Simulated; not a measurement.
Breaking the Se1–H2 bond in hydrogen selenide (SMILES [SeH2]) (multiplicity 1 held, fragments rigid). Energies count from the point at 1.470 Å.
Geometry at that point (charge 0, multiplicity 1):
```xyz
3

Se     0.000     0.057     0.002
H     -1.053    -0.969    -0.038
H      1.050    -0.971    -0.046
```

| level | energy at R = 4.705 Å (kcal/mol) | cost |
|---|---|---|
| R-HF/cc-pVTZ | 174.70 | - |
| R-PBE/cc-pVTZ | 116.61 | ×1 |
| U-r2SCAN/cc-pVTZ | 84.04 | - |
| R-B3LYP/cc-pVTZ | 127.12 | ×0.8 |
| U-B3LYP/cc-pVTZ | 83.91 | - |
| U-wB97X-V/cc-pVTZ | 84.53 | - |
| R-MP2/cc-pVTZ | 102.23 | - |
| U-MP2/cc-pVTZ | 81.52 | - |
| R-CCSD(T)/cc-pVTZ | 74.83 | ×1 |
| U-CCSD(T)/cc-pVTZ | 83.10 | - |
| R-CCSDT(Q)/cc-pVTZ | 82.67 | ×40 |
| CASSCF(4,3)/cc-pVTZ | 72.68 | - |
| FIC-NEVPT4(SD) on CASSCF(4,3)/cc-pVTZ | 82.28 | - |
| FIC-MRCISD+Q on CASSCF(4,3)/cc-pVTZ | 82.90 | - |

The rows run from 72.68 (CASSCF(4,3)/cc-pVTZ) to 174.70 kcal/mol (R-HF/cc-pVTZ). In cc-pVTZ the value moves R-HF 174.70, R-MP2 102.23, R-CCSD(T) 74.83, a shift of -99.87 from R-HF to R-CCSD(T). The R-CCSD(T) value lies well below U-CCSD(T) (83.10) and FIC-MRCISD+Q (82.90) because perturbative triples on a closed-shell reference break down at so long a bond: it is a failure of the method, not the bond's true energy. The 3 U-functionals in cc-pVTZ without D3 or D4 span 0.62, from U-B3LYP to U-wB97X-V.

R- and RO- levels are restricted; in cc, def2 and unpolarised 6-31G sets they are followed outwards from rest. U- levels take the lowest unrestricted solution at each point, which mixes spins at long bonds. Active spaces are followed from a long bond inwards. Curves can end on different states.

Correlated levels freeze the cores. Filled d and f shells under p-block atoms count as core.

Doubts at one or more of the structures used: a restricted determinant that unrestricted orbitals would lower (R-HF/cc-pVTZ, R-PBE/cc-pVTZ, R-B3LYP/cc-pVTZ, R-MP2/cc-pVTZ, R-CCSD(T)/cc-pVTZ, R-CCSDT(Q)/cc-pVTZ); a spin-contaminated determinant (U-r2SCAN/cc-pVTZ, U-B3LYP/cc-pVTZ, U-wB97X-V/cc-pVTZ, U-MP2/cc-pVTZ, U-CCSD(T)/cc-pVTZ); other coupled-cluster roots lie near (R-CCSD(T)/cc-pVTZ, R-CCSDT(Q)/cc-pVTZ); T1 above 0.05 (R-CCSD(T)/cc-pVTZ, R-CCSDT(Q)/cc-pVTZ); active orbitals that take no part (CASSCF(4,3)/cc-pVTZ, FIC-NEVPT4(SD) on CASSCF(4,3)/cc-pVTZ, FIC-MRCISD+Q on CASSCF(4,3)/cc-pVTZ).

The values were computed with an electronic-structure code (Gaussian basis) for Hartree–Fock, density functionals and correlated methods.

Costs are rough ratios of core time to R-PBE/cc-pVTZ (about 2.0 s over the structures, on one shared machine); a dash marks a level with no comparable run of its own.

The program is a first-principles code.
